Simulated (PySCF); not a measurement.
A PySCF script (with the pyscf-properties extension) for the NMR shieldings of SMILES FB(F)CCC1CC1, C$_{5}$H$_{9}$BF$_{2}$, on a GFN2-xTB geometry:

```python
import basis_set_exchange as bse
import numpy as np
from pyscf import gto, dft
from pyscf.prop import nmr

atoms = """
F     2.957407    1.726934    0.303240
B     2.842478    0.419546    0.420548
F     3.977509   -0.184302    0.717832
C     1.488396   -0.363877    0.233871
C     0.274009    0.518001   -0.092226
C    -0.985736   -0.305712   -0.214439
C    -1.734865   -0.697371    1.023484
C    -2.317193    0.313455    0.082435
H     1.276368   -0.936681    1.141552
H     1.609217   -1.114217   -0.553058
H     0.457470    1.055670   -1.025418
H     0.146253    1.261173    0.696372
H    -0.951255   -1.034711   -1.015637
H    -1.362087   -0.344587    1.973323
H    -2.184392   -1.677355    1.070779
H    -3.166601    0.030232   -0.519908
H    -2.333976    1.345833    0.396802
"""
names = dict.fromkeys(["F", "B", "C", "H"], "pcSseg-1")
basis = {el: gto.basis.parse(bse.get_basis(n, elements=[el], fmt="nwchem")) for el, n in names.items()}
mol = gto.M(atom=atoms, basis=basis, charge=0, verbose=0)
mf = dft.RKS(mol, xc="PBE0")
mf.grids.level = 2
mf.grids.alignment = dft.numint.BLKSIZE   # the property module wants whole blocks of grid points
mf.conv_tol = 1e-9
mf.kernel()

calc = nmr.RKS(mf)   # GIAO
C = mf.mo_coeff
Co = C[:, mf.mo_occ > 0]
resp = mf.gen_response(singlet=True, hermi=2)
def vind(x):   # induced exchange potential for any number of trial vectors
    d = np.einsum("pi,xij,qj->xpq", C, 2 * x.reshape(-1, C.shape[1], Co.shape[1]), Co, optimize=True)
    return np.einsum("xpq,pi,qj->xij", resp(d - d.transpose(0, 2, 1)), C, Co, optimize=True).ravel()
mo1, _ = nmr.rhf.solve_mo1(calc, with_cphf=vind)
sigma = calc.kernel(mo1)
for i, s in enumerate(sigma):   # ppm
    print("%2d %-2s %9.2f" % (i, mol.atom_pure_symbol(i), np.trace(s) / 3))
```

Question: What are the results?

Answer: 
```
 0 F     240.99
 1 B      71.28
 2 F     238.50
 3 C     170.68
 4 C     154.48
 5 C     170.67
 6 C     181.03
 7 C     179.88
 8 H      30.45
 9 H      30.55
10 H      29.57
11 H      31.41
12 H      31.17
13 H      31.84
14 H      31.29
15 H      31.19
16 H      31.60
```

These numbers come from an equivalent density-fitted implementation of the same equations, which agrees with the script to about 0.01 ppm for H and up to a few tenths of a ppm for heavy atoms, so last digits may differ.

Size and cost of the density-fitted run: 181 basis functions, 75 s wall time on 1 thread of an Intel Xeon, shared host; peak memory 0.82 GiB.
